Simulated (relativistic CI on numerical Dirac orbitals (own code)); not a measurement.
Radial Dirac CI calculation of As²²⁺.

Command:

```sh
python run_levels.py task.json out
```

Input:

```
atom As  Z=33  charge=22  electrons=11
nucleus A=75  rms_radius_fm=4.0968
hamiltonian dirac-coulomb  breit=on  qed=on  c_scale=1
orbitals kli  potential=per-configuration
slater_scale 1
correlation none
mixing on
grid step=0.0125 r_max=4.9
scf mixing=0.4 start=green max_iterations=56 tolerance=2e-08 node_fill=50
configurations
  [Ne] 3s
  [Ne] 3p
  [Ne] 3d
end
```

Output:

```
SCF 1: [Ne] 3s
 iter      energy (Ha)   residual   last orbital (Ha)
    1     -1948.804207   3.54e+00    -45.22471
    2     -1959.174972   2.05e+00    -40.19086
    3     -1963.067669   9.61e-02    -34.15290
    4     -1963.215975   2.88e-02    -33.97460
    5     -1963.200924   5.67e-04    -33.81244
    6     -1963.200367   1.36e-04    -33.81264
    7     -1963.200287   4.08e-06    -33.81236
    8     -1963.200288   7.47e-08    -33.81236
    9     -1963.200288   3.23e-08    -33.81236
   10     -1963.200288   6.56e-10    -33.81236
SCF 2: [Ne] 3p
 iter      energy (Ha)   residual   last orbital (Ha)
    1     -1946.268377   3.50e+00    -44.18275
    2     -1956.965139   2.03e+00    -38.71586
    3     -1961.039211   9.52e-02    -32.30579
    4     -1961.208262   4.35e-02    -32.16675
    5     -1961.176112   3.88e-04    -32.03348
    6     -1961.175836   1.32e-04    -32.03413
    7     -1961.175960   4.82e-06    -32.03427
    8     -1961.175958   3.74e-08    -32.03427
    9     -1961.175958   4.15e-08    -32.03427
   10     -1961.175958   3.52e-10    -32.03427
SCF 3: [Ne] 3d
 iter      energy (Ha)   residual   last orbital (Ha)
    1     -1942.977954   3.42e+00    -42.99793
    2     -1954.083946   1.97e+00    -37.01422
    3     -1958.491584   8.35e-02    -30.32274
    4     -1958.605681   2.54e-02    -30.25647
    5     -1958.609808   1.10e-03    -30.08454
    6     -1958.609613   1.27e-04    -30.09142
    7     -1958.609625   3.95e-06    -30.09166
    8     -1958.609625   2.31e-07    -30.09165
    9     -1958.609625   1.85e-08    -30.09165
orbital energies (Ha): 1s -461.5324  2s -86.6024  2p1/2 -80.9059  2p3/2 -79.5536  3s -33.8124
configuration averages (Ha): Dirac-Coulomb, Breit, QED
  3s                           -1963.200288    0.945794    0.703652
  3p                           -1961.175958    0.948973    0.696258
  3d                           -1958.609625    0.941169    0.696195
levels: no., configuration, term, J, E (cm-1), weight
   1 3s                     2S   1/2              0.0  1.00
   2 3p                     2P*  1/2         397435.0  1.00
   3 3p                     2P*  3/2         466323.8  1.00
   4 3d                     2D   3/2         997549.2  1.00
   5 3d                     2D   5/2        1009758.9  1.00
lowest total energy -1961.550842 Ha
end: converged
```

Against the reference input this run has: node fill of the KLI weights 50. The reference run ends at -1961.664299 Ha with Breit and QED terms. The iteration limit was 56 against 150. This setting is bad on purpose; its numbers may not be properties of the ion.

Run time about 0.053 s of CPU on one thread of Neoverse-V2 (shared host).
